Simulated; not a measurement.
Reactions of C₃H₃F₃O₂, SMILES `COC(=O)C(F)(F)F`.

Isolated molecules relaxed with PBE0-D4/def2-TZVP; ΔE leaves out vibrations. CCSD(T)/CBS is the MP2 limit (def2-TZVPP, def2-QZVPP) plus CCSD(T) − MP2 in def2-TZVPP, frozen cores. This one scheme is used for every species, atoms too. DFT in def2-TZVPP. No spin–orbit coupling; open shells (•) take unrestricted orbitals. Spin–orbit coupling would lower the free atoms: a little for C, F, O. For Ga, Ge, Se outer-core shells are correlated without core-valence functions, so the limit isn't a true one: a few kJ/mol of doubt a bond, and 10 to 20 or more in all where bonds break to atoms. Scalar relativity is left out up to krypton. Each species was taken in one conformer, which may not be the lowest.

```csv
reaction,CCSD(T)/CBS(def2) (kcal/mol)
`COC(=O)C(F)(F)F` → 3 C• + 3 F• + 3 H• + 2 O•,?
`COC(=O)C(F)(F)F` + `[OH][GaH][SeH]` → `C[O][GaH][SeH]` + `O=C(O)C(F)(F)F`,?
`COC(=O)C(F)(F)F` + `O=CO` → `O=COC(F)(F)F` + `COC=O`,4.1
`COC(=O)C(F)(F)F` → `[CH2]` (triplet) + `O=C(O)C(F)(F)F`,95.3
`COC(=O)C(F)(F)F` + CH₃OH → `COC(=O)OC` + `FC(F)F`,-14.1
`COC(=O)C(F)(F)F` + `CCO` → `CCOC(F)(F)F` + `COC=O`,?
`COC(=O)C(F)(F)F` + H₂O → `O=C(O)C(F)(F)F` + CH₃OH,5.7
`COC(=O)C(F)(F)F` + `FC(F)F` → `COC(=O)C(F)(F)C(F)(F)F` + H–F,2.1
`COC(=O)C(F)(F)F` + `CCCO` → `CCCOC(=O)OC` + `FC(F)F`,-14.2
`COC(=O)C(F)(F)F` + `C[O][GeH]([F])[SH]` → `C[O][GeH]([F])[S]C` + `O=C(O)C(F)(F)F`,-6.1
```

Fill in the missing values. (Best estimate.)

Computed: `COC(=O)C(F)(F)F` → 3 C• + 3 F• + 3 H• + 2 O•: +1117.8 kcal/mol; `COC(=O)C(F)(F)F` + `[OH][GaH][SeH]` → `C[O][GaH][SeH]` + `O=C(O)C(F)(F)F`: +5.7 kcal/mol; `COC(=O)C(F)(F)F` + `CCO` → `CCOC(F)(F)F` + `COC=O`: -9.0 kcal/mol.

Largest T1 diagnostic: 0.016, for `O=CO`.

Wall times of runs on species here (2 to 18 atoms): PBE0-D4/def2-TZVPP single point (20 runs), 0.15 to 7 s each on 2 to 4 threads, plus one NVIDIA H100 GPU for 5 of the runs; PBE0-D4/def2-TZVP vibrational analysis (17 runs), 0.8 s to 2.5 min each on 2 to 4 threads, plus one NVIDIA H100 GPU for 3 of the runs. They ran on various AMD EPYC and Arm Neoverse processors (where recorded). Some hosts and some GPUs were shared, and the program was a development build.
